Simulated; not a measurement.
`[AlH2][BH]CCl` + `[AlH2][Cl]` → `Cl[CH2][AlH][Cl]` + `[BH2][AlH2]`  (formal exchange of groups at a C–B bond)

Computed with an electronic-structure code on PBE0-D4/def2-TZVP structures; ΔE is electronic, products minus reactants. CBS: MP2 limit from def2 TZ/QZ plus the TZ coupled-cluster correction, frozen cores. This one scheme is used for every species. Functionals use def2-TZVPP. B3LYP here is the variant with VWN-RPA as its local correlation; programs differ in this. HSE06 is defined as in plane-wave codes. Each species was taken in one conformer, which may not be the lowest. Close contacts that the SMILES don't draw, and that count in the energies: Cl···B 2.18 Å in `[AlH2][BH]CCl`; Al···Cl 2.46 Å in `Cl[CH2][AlH][Cl]`.

```tsv
level	ΔE (kJ/mol)	difference from CCSD(T)/CBS
revPBE-D4	11.8	9.7
B97M-V	9.1	7.0
B3LYP-D4	1.7	-0.4
r2SCANh-D4	2.3	0.2
HSE06-D4	8.5	6.4
ωB97M-V	2.8	0.7
PBE-QIDH	6.9	4.8
BLYP	2.7	0.6
PBE0	8.4	6.3
r2SCANh	2.3	0.2
RPA@PBE/def2-TZVPP	4.0	1.9
HF/def2-TZVPP	-13.4	-15.5
MP2/def2-QZVPP	6.4	4.3
SCS-MP2/def2-QZVPP	2.0	-0.1
HF/CBS(def2)	-13.7	-15.8
MP2/CBS(def2)	6.3	4.2
CCSD(T)/CBS	2.1	0
```

Largest T1 diagnostic among the species: 0.012.

In def2-TZVPP, CCSD(T) changes the Hartree–Fock value by +16.2 kJ/mol (the triples alone add +3.3 kJ/mol) and MP2 changes it by +20.3 kJ/mol. From BLYP to BHLYP (50 % exact exchange), in def2-TZVPP and without D4, ΔE moves by −5.4 kJ/mol.

CCSD(T)/CBS has its own doubt, a few kJ/mol and more with outer-core shells, so smaller differences from it don't rank the levels.

Wall times of runs on species here (4 to 9 atoms): revPBE-D4/def2-TZVPP single point (4 runs), 0.4 to 3.1 s each; r2SCANh-D4/def2-TZVPP single point (4 runs), 1.1 to 8.5 s each; PBE0-D4/def2-TZVP relaxation (4 runs), 1.8 s to 3.3 min each; CCSD(T)/def2-QZVPP single point (2 runs), 4.3 s to 3.7 min each. They ran on 2 to 4 threads of Arm Neoverse V1 or Intel Xeon Platinum 8488C. The hosts were shared, so the times are rough. The program was a development build.
